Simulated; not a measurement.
`c1coc(-c2ccc(-c3ccc(-c4ccc(-c5ccc(-c6ccc(-c7ccc(-c8ccco8)o7)o6)o5)o4)o3)o2)c1`, relaxed as a singlet with RKS PBE-D4/def2-SVP, starting from the GFN2-xTB geometry. Force threshold 0.03 eV/Å.

Single mean-field runs in def2-SVP are fitted with def2-universal-jkfit.

Start:

```xyz
58

C   -11.3714    0.4383    1.5029
C   -11.9520    0.4837    2.7335
O   -11.0216    0.4687    3.7010
C    -9.8130    0.4119    3.0920
C    -8.6509    0.3853    3.9305
C    -8.5790    0.4088    5.3061
C    -7.2162    0.3653    5.6296
C    -6.5336    0.3179    4.4312
C    -5.1233    0.2632    4.2043
C    -4.0975    0.2448    5.1278
C    -2.9050    0.1884    4.3943
C    -3.2698    0.1769    3.0644
C    -2.4584    0.1250    1.8895
C    -2.7929    0.1107    0.5526
C    -1.5839    0.0553   -0.1564
C    -0.5798    0.0374    0.7883
C     0.8401   -0.0160    0.6327
C     1.8556   -0.0327    1.5646
C     3.0564   -0.0899    0.8407
C     2.7054   -0.1044   -0.4922
C     3.5062   -0.1572   -1.6744
C     3.1416   -0.1709   -3.0037
C     4.3347   -0.2290   -3.7395
C     5.3583   -0.2469   -2.8170
C     6.7759   -0.3011   -2.9902
C     7.7904   -0.3206   -2.0585
C     8.9907   -0.3777   -2.7833
C     8.6380   -0.3902   -4.1142
C     9.4578   -0.4416   -5.2883
C     9.1338   -0.4526   -6.6238
C    10.3586   -0.5133   -7.3224
C    11.3340   -0.5346   -6.3722
O    10.8019   -0.4913   -5.1395
O     7.2915   -0.3437   -4.2419
O     4.8546   -0.2039   -1.5605
O     1.3577   -0.0595   -0.6182
O    -1.1116    0.0804    2.0329
O    -4.6166    0.2222    2.9506
O    -7.4102    0.3310    3.3992
C    -9.9782    0.3912    1.7280
H   -11.8717    0.4375    0.5567
H   -12.9771    0.5282    3.0444
H    -9.4125    0.4512    5.9757
H    -6.7867    0.3683    6.6093
H    -4.2018    0.2677    6.1922
H    -1.9041    0.1607    4.7723
H    -3.7852    0.1379    0.1533
H    -1.4492    0.0299   -1.2178
H     1.7322   -0.0071    2.6273
H     4.0534   -0.1170    1.2290
H     2.1395   -0.1435   -3.3783
H     4.4469   -0.2538   -4.8034
H     7.6666   -0.2965   -0.9959
H     9.9885   -0.4062   -2.3966
H     8.1470   -0.4216   -7.0362
H    10.4938   -0.5369   -8.3841
H    12.4030   -0.5769   -6.4420
H    -9.2012    0.3487    0.9934
```

```
step  energy (eV)  largest force component (eV/Å)  SCF passes
   1  -49757.8822                           0.956          22
   2  -49758.3312                           0.542          21
   3  -49758.4056                           0.133          21
   4  -49758.4135                           0.067          21
   5  -49758.4197                           0.069          20
   6  -49758.4227                           0.063          20
   7  -49758.4238                           0.054          20
   8  -49758.4253                           0.022          21
   9  -49758.4261                           0.026          21
  10  -49758.4266                           0.022          21
  11  -49758.4270                           0.011          21
```

Force components are those of the run's own axes.

End:

Cartesian coordinates in Å:
```
C -10.907 0.414 1.113
C -11.685 0.463 2.248
O -10.902 0.456 3.365
C -9.600 0.402 2.945
C -8.587 0.384 3.961
C -8.638 0.412 5.349
C -7.290 0.372 5.799
C -6.494 0.322 4.659
C -5.073 0.268 4.474
C -4.011 0.248 5.375
C -2.824 0.190 4.598
C -3.226 0.179 3.267
C -2.506 0.130 2.032
C -2.905 0.118 0.700
C -1.715 0.061 -0.075
C -0.658 0.040 0.828
C 0.763 -0.014 0.675
C 1.809 -0.034 1.591
C 3.008 -0.092 0.831
C 2.626 -0.104 -0.506
C 3.373 -0.154 -1.725
C 3.013 -0.166 -3.068
C 4.226 -0.224 -3.808
C 5.256 -0.244 -2.875
C 6.682 -0.298 -2.984
C 7.699 -0.316 -2.036
C 8.921 -0.374 -2.760
C 8.580 -0.388 -4.106
C 9.361 -0.439 -5.309
C 9.031 -0.453 -6.656
C 10.271 -0.513 -7.367
C 11.262 -0.528 -6.412
O 10.721 -0.485 -5.161
O 7.218 -0.341 -4.245
O 4.738 -0.201 -1.607
O 1.259 -0.056 -0.603
O -1.139 0.082 2.111
O -4.593 0.226 3.192
O -7.286 0.330 3.541
C -9.549 0.375 1.560
H -11.266 0.407 0.079
H -12.764 0.505 2.423
H -9.548 0.456 5.956
H -6.933 0.379 6.834
H -4.092 0.271 6.466
H -1.789 0.159 4.954
H -3.940 0.149 0.346
H -1.624 0.037 -1.165
H 1.702 -0.009 2.680
H 4.038 -0.122 1.199
H 1.990 -0.136 -3.455
H 4.349 -0.250 -4.896
H 7.559 -0.290 -0.951
H 9.940 -0.403 -2.361
H 8.017 -0.424 -7.069
H 10.414 -0.540 -8.452
H 12.355 -0.568 -6.456
H -8.639 0.331 0.954
```

By distances, no bond broke or formed. The bond that changes most is C7–H44, from 1.07 to 1.09 Å (atoms count from 1).

The force fell under the threshold at step 8, but the optimiser went on. No frequencies were taken in this run, so the end may be a saddle point.

It took 65 s on 2 threads of AMD EPYC 7R13 on a shared host and a share (18 GiB) of an NVIDIA H100 80GB HBM3.
